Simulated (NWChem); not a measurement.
```csv
,SMILES,formula,geometry optimised at
A,[O]=[W]([Cl])([Cl])([Cl])[Cl],WOCl4,PBE0/def2-SVP
B,C[SiH2]CN,C2H9NSi,PBE0/def2-SVP
C,F[Si]1(F)OCO1,CH2F2O2Si,PBE0/def2-SVP
D,[NH2][Al]([NH2])[Cl],AlN2H4Cl,PBE0/def2-SVP
```

Problem. Rank by dipole moment, lowest first, as NWChem gives it at SCAN/def2-SVP; def2 core potentials past Kr. Flexible species stand in one conformer each, which need not be the lowest.

Solution. A (0.56 D), C (1.43 D), B (1.78 D), D (2.76 D)
